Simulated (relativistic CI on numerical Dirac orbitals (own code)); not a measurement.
# Level scheme of Th⁷⁸⁺

Calculated at this level of theory: Dirac-Coulomb-Breit CI, KLI orbitals optimised for each configuration, QED by a radiative potential, unscaled Slater integrals (own radial code, finite nucleus).

Configuration list (outside the closed core [Ne]): 3s2, 3s 3p, 3p2, 3s 3d, 3d2, 3p 3d, 3p 4s, 3d 4s, 3s 4s, 3s 4p, 3s 4d, 3s 4f, 3s 5s, 3s 5p, 4s2, 3s 5d. Levels of other configurations are missing.

```tsv
No.	Configuration	Term	J	E (eV)	%	jj configuration (%)
1	3s2	1S	0	0.0	99	closed (99)
2	3s 3p	3P°	0	194.3	100	3s 3p1/2 (100)
3	3s 3p	3P°	1	215.7	70	3s 3p1/2 (100)
4	3p2	3P	0	460.8	68	3p1/2^2 (99)
5	3s 3p	3P°	2	1149.9	100	3s 3p3/2 (100)
6	3s 3p	1P°	1	1198.0	69	3s 3p3/2 (100)
7	3p2	1D	2	1390.5	49	3p1/2 3p3/2 (73)
8	3p2	3P	1	1397.2	100	3p1/2 3p3/2 (100)
9	3s 3d	3D	1	1423.6	100	3s 3d3/2 (100)
10	3s 3d	3D	2	1447.1	56	3s 3d3/2 (73)
11	3s 3d	3D	3	1628.2	100	3s 3d5/2 (100)
12	3p 3d	3F°	2	1631.3	75	3p1/2 3d3/2 (100)
13	3s 3d	1D	2	1649.9	66	3s 3d5/2 (98)
14	3p 3d	3D°	1	1678.9	51	3p1/2 3d3/2 (100)
15	3p 3d	3P°	2	1862.1	48	3p1/2 3d5/2 (100)
16	3p 3d	3F°	3	1867.0	48	3p1/2 3d5/2 (100)
17	3p2	3P	2	2361.1	65	3p3/2^2 (100)
18	3p2	1S	0	2386.7	67	3p3/2^2 (100)
19	3p 3d	3D°	2	2605.7	52	3p3/2 3d3/2 (100)
20	3p 3d	3F°	3	2618.3	51	3p3/2 3d3/2 (99)
21	3p 3d	3P°	0	2618.8	100	3p3/2 3d3/2 (100)
22	3p 3d	3P°	1	2619.1	57	3p3/2 3d3/2 (100)
23	3p 3d	3F°	4	2795.5	100	3p3/2 3d5/2 (100)
24	3p 3d	3P°	2	2810.3	44	3p3/2 3d5/2 (100)
25	3p 3d	3D°	3	2833.1	66	3p3/2 3d5/2 (99)
26	3p 3d	1P°	1	2850.0	63	3p3/2 3d5/2 (100)
27	3d2	3F	2	2865.6	71	3d3/2^2 (100)
28	3d2	3P	0	2901.2	66	3d3/2^2 (99)
29	3d2	3F	3	3064.7	100	3d3/2 3d5/2 (100)
30	3d2	3P	2	3079.9	50	3d3/2 3d5/2 (100)
31	3d2	1G	4	3083.5	75	3d3/2 3d5/2 (100)
32	3d2	3P	1	3087.7	100	3d3/2 3d5/2 (100)
33	3d2	3F	4	3275.1	75	3d5/2^2 (100)
34	3d2	1D	2	3289.1	48	3d5/2^2 (100)
35	3d2	1S	0	3324.8	65	3d5/2^2 (99)
36	3s 4s	3S	1	5221.1	100	3s 4s (100)
37	3s 4s	1S	0	5241.9	100	3s 4s (100)
38	3s 4p	3P°	0	5321.6	100	3s 4p1/2 (100)
39	3s 4p	3P°	1	5323.4	67	3s 4p1/2 (100)
40	3p 4s	3P°	0	5450.4	100	3p1/2 4s (100)
41	3p 4s	3P°	1	5451.3	67	3p1/2 4s (99)
42	3s 4p	3P°	2	5710.3	100	3s 4p3/2 (100)
43	3s 4p	1P°	1	5716.3	67	3s 4p3/2 (99)
44	3s 4d	3D	1	5809.4	100	3s 4d3/2 (100)
45	3s 4d	3D	2	5810.5	62	3s 4d3/2 (100)
46	3s 4d	3D	3	5897.2	100	3s 4d5/2 (100)
47	3s 4d	1D	2	5899.7	62	3s 4d5/2 (100)
48	3s 4f	3F°	2	5952.8	100	3s 4f5/2 (100)
49	3s 4f	3F°	3	5956.5	71	3s 4f5/2 (98)
50	3s 4f	3F°	4	5990.7	100	3s 4f7/2 (100)
51	3s 4f	1F°	3	5998.8	71	3s 4f7/2 (98)
52	3p 4s	3P°	2	6412.6	100	3p3/2 4s (100)
53	3p 4s	1P°	1	6418.6	67	3p3/2 4s (100)
54	3d 4s	3D	1	6655.9	100	3d3/2 4s (100)
55	3d 4s	3D	2	6657.5	61	3d3/2 4s (100)
56	3d 4s	3D	3	6862.9	100	3d5/2 4s (100)
57	3d 4s	1D	2	6866.1	61	3d5/2 4s (100)
58	3s 5s	3S	1	7530.7	100	3s 5s (100)
59	3s 5s	1S	0	7538.2	100	3s 5s (100)
60	3s 5p	3P°	0	7580.1	100	3s 5p1/2 (100)
61	3s 5p	3P°	1	7580.7	67	3s 5p1/2 (100)
62	3s 5p	3P°	2	7774.5	100	3s 5p3/2 (100)
63	3s 5p	1P°	1	7776.4	67	3s 5p3/2 (100)
64	3s 5d	3D	1	7822.7	100	3s 5d3/2 (100)
65	3s 5d	3D	2	7823.3	62	3s 5d3/2 (100)
66	3s 5d	3D	3	7867.8	100	3s 5d5/2 (100)
67	3s 5d	1D	2	7869.0	62	3s 5d5/2 (100)
68	4s2	1S	0	10498.4	100	closed (100)
```

Energies count from the lowest computed level; ° marks odd parity. Filled j subshells are mostly left out of the jj labels.

The mean weight of the leading LS term, summed over parents, in these 68 levels is 78 %, and that of the leading jj configuration (from the same eigenvectors) 99 %, so jj coupling describes them better and the LS labels are nominal.

At this charge energies of transitions that change n are usually good to better than 1 %, and those within a shell (Δn = 0) to a few per cent.

LS names give the leading component of a level, which can be under half, so a name can repeat, a term be missing and a line seem to break the LS rules.

Time and hardware: the run behind this took 0.43 s (wall time) on one thread (processor not recorded).
